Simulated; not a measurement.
`[CH3][AlH][SiH2][SbH2]` + `ClB[SeH]` → `[CH3][AlH][SiH2][SeH]` + `Cl[BH][SbH2]`  (redistribution)

Isolated molecules relaxed with PBE0-D4/def2-TZVP; ΔE leaves out vibrations. CBS: MP2 limit from def2 TZ/QZ plus the TZ coupled-cluster correction, frozen cores. DFT in def2-TZVPP. HSE06 is defined as in plane-wave codes. Elements past krypton have def2 core potentials. For Sb, Se outer-core shells are correlated without core-valence functions, which leaves a few kJ/mol of doubt a bond. Scalar relativity is left out up to krypton. Each species was taken in one conformer, which may not be the lowest.

Is it downhill or uphill in electronic energy at CCSD(T)/CBS, and by how much? (Best estimate.)

The program gave: Uphill: ΔE = +68.3 kJ/mol.

What do these levels give: PBE0-D4, r2SCANh-D4, r2SCAN0-D4, HSE06-D4, ωB97M-V, RPA@PBE/def2-TZVPP? (Estimate.)

The calculation gave: PBE0-D4 75.2, r2SCANh-D4 75.3, r2SCAN0-D4 72.8, HSE06-D4 75.4, ωB97M-V 67.1, RPA@PBE/def2-TZVPP 64.9 kJ/mol.

Largest T1 diagnostic among the species: 0.015.

Leaving LDA and LC-ωPBE aside and taking each functional with its dispersion term where it has one, the values, not all of them listed here, spread over 22.3 kJ/mol, from BHLYP-D4 to PBE-D4. LDA lies +15.4 kJ/mol from PBE without D4. From r2SCAN to r2SCAN0 (25 % exact exchange), in def2-TZVPP and without D4, ΔE moves by −4.5 kJ/mol.

Wall-clock times of runs on species here (5 to 12 atoms): LC-wPBE/def2-TZVPP single point (3 runs), 1.9 to 3.6 s each; PBE0-D4/def2-TZVP vibrational analysis (4 runs), 54 s to 3.7 min each. They ran on 2 to 4 threads of Arm Neoverse V1 or Arm Neoverse V2 (where recorded). Some hosts were shared, and the program was a development build.
